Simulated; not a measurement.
Results of a calculation; reference values are marked as such.
The fermium ion Fm15+, configuration [Hg] 5f5.

Code: a radial shooting solver on a logarithmic mesh with Libxc functionals. Model: scalar-relativistic Kohn-Sham, LDA (Slater exchange, VWN5 correlation), spin-polarised, spherical densities, finite nucleus; open shells are filled with parallel spins first (spin-orbit coupling, left out, can overturn this in heavy ions); Fermi nuclear charge, rms radius 5.89 fm (estimated from 0.836 A^(1/3) + 0.57 fm).

Energy parts (Ry):
total: -69219.7049
kinetic: 84571.7000
electron-nucleus: -176353.8913
Hartree: 23607.2909
exchange-correlation: -1044.8044

Orbitals (lengths in bohr, moments of r in powers of bohr):
orbital	occ.	eigenvalue (Ry)	<r^4>	<r>
1s down	1	-10492.03	1.242e-07	0.01201
1s up	1	-10492.03	1.242e-07	0.01201
2s up	1	-2044.998	0.00001627	0.05035
2s down	1	-2044.993	0.00001627	0.05035
2p up	3	-1648.990	0.00001626	0.04812
2p down	3	-1648.985	0.00001626	0.04812
3s up	1	-545.7480	0.0005720	0.1302
3s down	1	-545.6695	0.0005719	0.1302
3p up	3	-437.8786	0.0007312	0.1364
3p down	3	-437.7961	0.0007311	0.1364
3d up	5	-355.8691	0.0005718	0.1247
3d down	5	-355.8015	0.0005716	0.1247
4s up	1	-161.0652	0.01106	0.2794
4s down	1	-161.0085	0.01106	0.2794
4p up	3	-125.9036	0.01608	0.3047
4p down	3	-125.8502	0.01606	0.3046
4d up	5	-94.67249	0.01968	0.3146
4d down	5	-94.61322	0.01964	0.3145
4f up	7	-63.11744	0.01978	0.3039
4f down	7	-63.03553	0.01970	0.3037
5s up	1	-53.09454	0.1730	0.5625
5s down	1	-52.85604	0.1718	0.5615
5p up	3	-41.59861	0.2826	0.6333
5p down	3	-41.31303	0.2809	0.6322
5d up	5	-30.58357	0.4767	0.7142
5d down	5	-30.26881	0.4754	0.7131
6s up	1	-22.80036	2.262	1.083
6s down	1	-22.51916	2.300	1.087
5f up	5	-19.96919	1.037	0.8500
5f down	0	-19.64596	1.051	0.8513

The highest occupied level is 5f up at -271.69 eV. Summed over all electrons, <r^2> = 19.69 bohr^2, which gives a Langevin (diamagnetic) susceptibility term of -15.6 x 10^-6 cm^3/mol.

Run time: the calculation behind this took 0.28 s of wall time on one thread (processor not recorded).
